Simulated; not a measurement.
Pm13+, configuration [Kr] 4d10 5s2.

Method: Dirac Kohn-Sham, PBEsol, spin-unpolarised, spherical densities, finite nucleus; Fermi nuclear charge, rms radius 4.962 fm; computed with a radial shooting solver on a logarithmic mesh with Libxc functionals.

Energy parts (hartree):
part                       energy
total                  -9974.5355
kinetic                10788.7346
electron-nucleus      -23943.6420
Hartree                 3396.9974
exchange-correlation    -216.6255

Orbitals (lengths in bohr, moments of r in powers of bohr; r(max) is where P^2 peaks):
1s1/2: occ. 2; eigenvalue (hartree) -1661.647; r(max) 0.01479; <r> 0.02319; <r^4> 1.419e-06; small-component weight 5.13e-02
2s1/2: occ. 2; eigenvalue (hartree) -278.1274; r(max) 0.08399; <r> 0.09850; <r^4> 0.0002293; small-component weight 1.12e-02
2p1/2: occ. 2; eigenvalue (hartree) -263.9210; r(max) 0.06372; <r> 0.08248; <r^4> 0.0001430; small-component weight 1.13e-02
2p3/2: occ. 4; eigenvalue (hartree) -243.3527; r(max) 0.06926; <r> 0.08900; <r^4> 0.0001828; small-component weight 1.05e-02
3s1/2: occ. 2; eigenvalue (hartree) -68.28556; r(max) 0.2390; <r> 0.2602; <r^4> 0.009074; small-component weight 3.50e-03
3p1/2: occ. 2; eigenvalue (hartree) -62.19247; r(max) 0.2259; <r> 0.2498; <r^4> 0.008335; small-component weight 3.45e-03
3p3/2: occ. 4; eigenvalue (hartree) -58.05364; r(max) 0.2377; <r> 0.2623; <r^4> 0.01001; small-component weight 3.24e-03
3d3/2: occ. 4; eigenvalue (hartree) -47.44568; r(max) 0.1899; <r> 0.2338; <r^4> 0.007428; small-component weight 3.12e-03
3d5/2: occ. 6; eigenvalue (hartree) -46.54962; r(max) 0.1933; <r> 0.2377; <r^4> 0.007862; small-component weight 3.06e-03
4s1/2: occ. 2; eigenvalue (hartree) -20.90510; r(max) 0.5474; <r> 0.5810; <r^4> 0.2073; small-component weight 1.15e-03
4p1/2: occ. 2; eigenvalue (hartree) -18.55315; r(max) 0.5525; <r> 0.5921; <r^4> 0.2319; small-component weight 1.09e-03
4p3/2: occ. 4; eigenvalue (hartree) -17.58706; r(max) 0.5764; <r> 0.6174; <r^4> 0.2726; small-component weight 1.02e-03
4d3/2: occ. 4; eigenvalue (hartree) -13.67968; r(max) 0.5834; <r> 0.6436; <r^4> 0.3503; small-component weight 8.89e-04
4d5/2: occ. 6; eigenvalue (hartree) -13.49746; r(max) 0.5908; <r> 0.6516; <r^4> 0.3670; small-component weight 8.72e-04
5s1/2: occ. 2; eigenvalue (hartree) -8.93521; r(max) 1.140; <r> 1.174; <r^4> 3.211; small-component weight 4.00e-04

The highest occupied level is 5s1/2 at -243.14 eV. The electron density at the nucleus is 4.924e+05 e/bohr^3.

The calculation behind this took 0.11 s on one thread (processor not recorded).
